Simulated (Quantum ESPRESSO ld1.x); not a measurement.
Input (ld1.x (Quantum ESPRESSO 7.5)):

```
 &input
    zed=95.0,
    iswitch=1,
    rel=2,
    dft='REVPBE',
    config='[Rn] 5f4',
    rel_dist='energy',
    verbosity='high',
    lsmall=.true.,
    prefix='ld1',
    max_out_wfc=37,
    file_charge='ld1.rho',
 /
```

Command: `OMP_NUM_THREADS=1 ld1.x < ld1.in > ld1.out`

It prints:

```
     Program LD1 v.7.5 starts

     --------------------------- All-electron run ----------------------------

     dirac relativistic calculation

     atomic number is 95.00
     dft =REVPBE   lsd =0 sic =0 latt =0  beta=0.20 tr2=1.0E-14
     Exchange-correlation= REVPBE
                           (   1   4   4   4   0   0   0)
     mesh =2145 r(mesh) =  99.29777 a.u. xmin = -8.00 dx = 0.00800
     1 Ry =  13.60569312 eV, c = 137.03599908

     n l j   nl                  e(Ry)          e(Ha)          e(eV)
     Spin orbit split results
     1 0 0.5 1S 1( 2.00)   -9216.829206042   -4608.414603021-125401.3497444
     2 0 0.5 2S 1( 2.00)   -1746.125392899    -873.062696450 -23757.2462501
     2 1 0.5 2P 1( 2.00)   -1684.837478177    -842.418739089 -22923.3816902
     2 1 1.5 2P 1( 4.00)   -1354.192807809    -677.096403905 -18424.7317724
     3 0 0.5 3S 1( 2.00)    -448.709060074    -224.354530037  -6104.9977729
     3 1 0.5 3P 1( 2.00)    -420.997861517    -210.498930759  -5727.9677092
     3 1 1.5 3P 1( 4.00)    -344.157765035    -172.078882518  -4682.5049370
     4 0 0.5 4S 1( 2.00)    -119.846456729     -59.923228364  -1630.5941121
     4 1 0.5 4P 1( 2.00)    -107.270406107     -53.635203054  -1459.4882267
     4 1 1.5 4P 1( 4.00)     -86.907132669     -43.453566334  -1182.4317773
     3 2 1.5 3D 1( 4.00)    -301.138711696    -150.569355848  -4097.2008988
     3 2 2.5 3D 1( 6.00)    -285.853769334    -142.926884667  -3889.2386636
     5 0 0.5 5S 1( 2.00)     -30.458408015     -15.229204008   -414.4077525
     5 1 0.5 5P 1( 2.00)     -25.459667074     -12.729833537   -346.3964172
     5 1 1.5 5P 1( 4.00)     -20.430314891     -10.215157446   -277.9685948
     4 2 1.5 4D 1( 4.00)     -67.149488255     -33.574744127   -913.6153306
     4 2 2.5 4D 1( 6.00)     -63.448342986     -31.724171493   -863.2586838
     6 0 0.5 6S 1( 2.00)      -7.875108352      -3.937554176   -107.1463076
     5 2 1.5 5D 1( 4.00)     -13.128052749      -6.564026374   -178.6162570
     5 2 2.5 5D 1( 6.00)     -12.369712389      -6.184856194   -168.2985108
     4 3 2.5 4F 1( 6.00)     -37.451509454     -18.725754727   -509.5537446
     4 3 3.5 4F 1( 8.00)     -36.459989427     -18.229994713   -496.0634274
     6 1 0.5 6P 1( 2.00)      -6.313536051      -3.156768025    -85.9000340
     6 1 1.5 6P 1( 4.00)      -5.348313308      -2.674156654    -72.7675096
     5 3 2.5 5F 1( 4.00)      -4.499946612      -2.249973306    -61.2248927
     5 3 3.5 5F 1( 0.00)      -4.391237311      -2.195618655    -59.7458273
     Averaged results
     1 0     1S 1( 2.00)   -9216.829206042   -4608.414603021-125401.3497444
     2 0     2S 1( 2.00)   -1746.125392899    -873.062696450 -23757.2462501
     2 1     2P 1( 6.00)   -1464.407697932    -732.203848966 -19924.2817450
     3 0     3S 1( 2.00)    -448.709060074    -224.354530037  -6104.9977729
     3 1     3P 1( 6.00)    -369.771130529    -184.885565265  -5030.9925277
     4 0     4S 1( 2.00)    -119.846456729     -59.923228364  -1630.5941121
     4 1     4P 1( 6.00)     -93.694890481     -46.847445241  -1274.7839271
     3 2     3D 1(10.00)    -291.967746279    -145.983873139  -3972.4235577
     5 0     5S 1( 2.00)     -30.458408015     -15.229204008   -414.4077525
     5 1     5P 1( 6.00)     -22.106765619     -11.053382809   -300.7778689
     4 2     4D 1(10.00)     -64.928801093     -32.464400547   -883.4013425
     6 0     6S 1( 2.00)      -7.875108352      -3.937554176   -107.1463076
     5 2     5D 1(10.00)     -12.673048533      -6.336524266   -172.4256093
     4 3     4F 1(14.00)     -36.884926581     -18.442463291   -501.8449919
     6 1     6P 1( 6.00)      -5.670054222      -2.835027111    -77.1450177
     5 3     5F 1( 4.00)      -4.437827011      -2.218913506    -60.3797124

     final scf error:  2.5E-15 reached in  29 iterations

     Etot =  -61033.723407 Ry,  -30516.861704 Ha, -830406.110831 eV

     Ekin =   76357.356723 Ry,   38178.678361 Ha, 1038894.763253 eV
     Encl = -158619.272395 Ry,  -79309.636197 Ha,-2158125.143595 eV
     Eh   =   22241.984905 Ry,   11120.992453 Ha,  302617.621070 eV
     Exc  =   -1013.792641 Ry,    -506.896320 Ha,  -13793.351559 eV

     normalization and overlap integrals

     s(1S/1S) =  1.000000  <r> =   0.0130  <r2> =    0.0002  r(max) =   0.0076
     LC norm =  0.86218429 + SC norm =  0.13781571 =  1.00000000
     s(1S/2S) = -0.000000
     s(1S/3S) = -0.000000
     s(1S/4S) =  0.000000
     s(1S/5S) =  0.000000
     s(1S/6S) =  0.000000
     s(2S/2S) =  1.000000  <r> =   0.0537  <r2> =    0.0035  r(max) =   0.0459
     LC norm =  0.96732716 + SC norm =  0.03267284 =  1.00000000
     s(2S/3S) = -0.000000
     s(2S/4S) = -0.000000
     s(2S/5S) =  0.000000
     s(2S/6S) =  0.000000
     s(2P/2P) =  1.000000  <r> =   0.0433  <r2> =    0.0024  r(max) =   0.0333
     LC norm =  0.96722103 + SC norm =  0.03277897 =  1.00000000
     s(2P/3P) =  0.000000
     s(2P/4P) =  0.000000
     s(2P/5P) =  0.000000
     s(2P/6P) =  0.000000
     s(2P/2P) =  1.000000  <r> =   0.0540  <r2> =    0.0036  r(max) =   0.0420
     LC norm =  0.97268062 + SC norm =  0.02731938 =  1.00000000
     s(2P/3P) =  0.000000
     s(2P/4P) =  0.000000
     s(2P/5P) =  0.000000
     s(2P/6P) =  0.000000
     s(3S/3S) =  1.000000  <r> =   0.1401  <r2> =    0.0226  r(max) =   0.1308
     LC norm =  0.98873620 + SC norm =  0.01126380 =  1.00000000
     s(3S/4S) =  0.000000
     s(3S/5S) =  0.000000
     s(3S/6S) =  0.000000
     s(3P/3P) =  1.000000  <r> =   0.1314  <r2> =    0.0203  r(max) =   0.1208
     LC norm =  0.98878996 + SC norm =  0.01121004 =  1.00000000
     s(3P/4P) =  0.000000
     s(3P/5P) =  0.000000
     s(3P/6P) =  0.000000
     s(3P/3P) =  1.000000  <r> =   0.1505  <r2> =    0.0264  r(max) =   0.1395
     LC norm =  0.99039843 + SC norm =  0.00960157 =  1.00000000
     s(3P/4P) =  0.000000
     s(3P/5P) =  0.000000
     s(3P/6P) =  0.000000
     s(4S/4S) =  1.000000  <r> =   0.3035  <r2> =    0.1042  r(max) =   0.2888
     LC norm =  0.99586167 + SC norm =  0.00413833 =  1.00000000
     s(4S/5S) =  0.000000
     s(4S/6S) =  0.000000
     s(4P/4P) =  1.000000  <r> =   0.3014  <r2> =    0.1036  r(max) =   0.2865
     LC norm =  0.99596823 + SC norm =  0.00403177 =  1.00000000
     s(4P/5P) =  0.000000
     s(4P/6P) =  0.000000
     s(4P/4P) =  1.000000  <r> =   0.3387  <r2> =    0.1303  r(max) =   0.3205
     LC norm =  0.99658599 + SC norm =  0.00341401 =  1.00000000
     s(4P/5P) =  0.000000
     s(4P/6P) =  0.000000
     s(3D/3D) =  1.000000  <r> =   0.1295  <r2> =    0.0197  r(max) =   0.1071
     LC norm =  0.99050509 + SC norm =  0.00949491 =  1.00000000
     s(3D/4D) =  0.000000
     s(3D/5D) =  0.000000
     s(3D/3D) =  1.000000  <r> =   0.1351  <r2> =    0.0213  r(max) =   0.1115
     LC norm =  0.99089830 + SC norm =  0.00910170 =  1.00000000
     s(3D/4D) =  0.000000
     s(3D/5D) =  0.000000
     s(5S/5S) =  1.000000  <r> =   0.6257  <r2> =    0.4377  r(max) =   0.5982
     LC norm =  0.99862441 + SC norm =  0.00137559 =  1.00000000
     s(5S/6S) =  0.000000
     s(5P/5P) =  1.000000  <r> =   0.6482  <r2> =    0.4718  r(max) =   0.6127
     LC norm =  0.99872326 + SC norm =  0.00127674 =  1.00000000
     s(5P/6P) =  0.000000
     s(5P/5P) =  1.000000  <r> =   0.7265  <r2> =    0.5922  r(max) =   0.6853
     LC norm =  0.99894034 + SC norm =  0.00105966 =  1.00000000
     s(5P/6P) =  0.000000
     s(4D/4D) =  1.000000  <r> =   0.3341  <r2> =    0.1286  r(max) =   0.3079
     LC norm =  0.99679904 + SC norm =  0.00320096 =  1.00000000
     s(4D/5D) =  0.000000
     s(4D/4D) =  1.000000  <r> =   0.3451  <r2> =    0.1370  r(max) =   0.3179
     LC norm =  0.99694578 + SC norm =  0.00305422 =  1.00000000
     s(4D/5D) = -0.000000
     s(6S/6S) =  1.000000  <r> =   1.3318  <r2> =    1.9728  r(max) =   1.2388
     LC norm =  0.99963428 + SC norm =  0.00036572 =  1.00000000
     s(5D/5D) =  1.000000  <r> =   0.8022  <r2> =    0.7296  r(max) =   0.7306
     LC norm =  0.99913703 + SC norm =  0.00086297 =  1.00000000
     s(5D/5D) =  1.000000  <r> =   0.8287  <r2> =    0.7786  r(max) =   0.7544
     LC norm =  0.99918407 + SC norm =  0.00081593 =  1.00000000
     s(4F/4F) =  1.000000  <r> =   0.3312  <r2> =    0.1281  r(max) =   0.2688
     LC norm =  0.99728710 + SC norm =  0.00271290 =  1.00000000
     s(4F/5F) =  0.000000
     s(4F/4F) =  1.000000  <r> =   0.3366  <r2> =    0.1321  r(max) =   0.2731
     LC norm =  0.99734741 + SC norm =  0.00265259 =  1.00000000
     s(4F/5F) = -0.000000
     s(6P/6P) =  1.000000  <r> =   1.4537  <r2> =    2.3572  r(max) =   1.3419
     LC norm =  0.99969330 + SC norm =  0.00030670 =  1.00000000
     s(6P/6P) =  1.000000  <r> =   1.6387  <r2> =    2.9912  r(max) =   1.5130
     LC norm =  0.99975505 + SC norm =  0.00024495 =  1.00000000
     s(5F/5F) =  1.000000  <r> =   1.1317  <r2> =    1.5073  r(max) =   0.9214
     LC norm =  0.99955078 + SC norm =  0.00044922 =  1.00000000
     s(5F/5F) =  1.000000  <r> =   1.1533  <r2> =    1.5656  r(max) =   0.9362
     LC norm =  0.99956616 + SC norm =  0.00043384 =  1.00000000

     LC charge = 89.18760778 + SC charge =  0.81239222 = 90.00000000

     ------------------------ End of All-electron run ------------------------
```

Run on one thread of a shared host, so times are rough (Intel(R) Xeon(R) Processor @ 2.60GHz): 0.88 s of CPU time, 0.91 s wall, 29 iterations on 2145 mesh points.
